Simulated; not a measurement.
Isolated molecules relaxed with PBE0-D4/def2-TZVP; ΔE leaves out vibrations. CBS: MP2 limit from def2 TZ/QZ plus the TZ coupled-cluster correction, frozen cores. This one scheme is used for every species. One conformer a species, not always the lowest.

Consider the cleavage of the Si–Si bond: `[SiH3][SiH2]SCS` + `COB(O)S` → `COB(S)O[SiH3]` + `[SiH3]SCS`.

| level | ΔE (eV) |
| --- | --- |
| SCS-MP2/def2-TZVPP | -0.97 |
| HF/CBS(def2) | -1.20 |

What does CCSD(T)/CBS give? (Estimate.)

The program gave: -0.84 eV. The listed levels differ from it by -0.13, -0.36 eV.

Largest T1 diagnostic among the species: 0.012.

From PBE to PBE0 (25 % exact exchange), in def2-TZVPP and without D4, ΔE moves by −0.08 eV. The D4 term adds +0.06 eV with B3LYP and +0.03 eV with PBE0; it sums over pairs of atoms, weighted by their polarisabilities, and B3LYP, whose exchange is more repulsive, gets the larger term. In def2-TZVPP, CCSD(T) changes the Hartree–Fock value by +0.33 eV (the triples alone add +0.05 eV) and MP2 changes it by +0.27 eV.

B3LYP here is the variant with VWN-RPA as its local correlation; programs differ in this.

CCSD(T)/CBS has its own doubt, a few kJ/mol and more with outer-core shells, so smaller differences from it don't rank the levels.

Wall times of runs on species here: PBE0-D4/def2-TZVP vibrational analysis (2 runs), 3.2 to 3.5 min each. They ran on 2 to 4 threads of Arm Neoverse V1 or Intel Xeon Platinum 8581C. Shared hosts; development build.
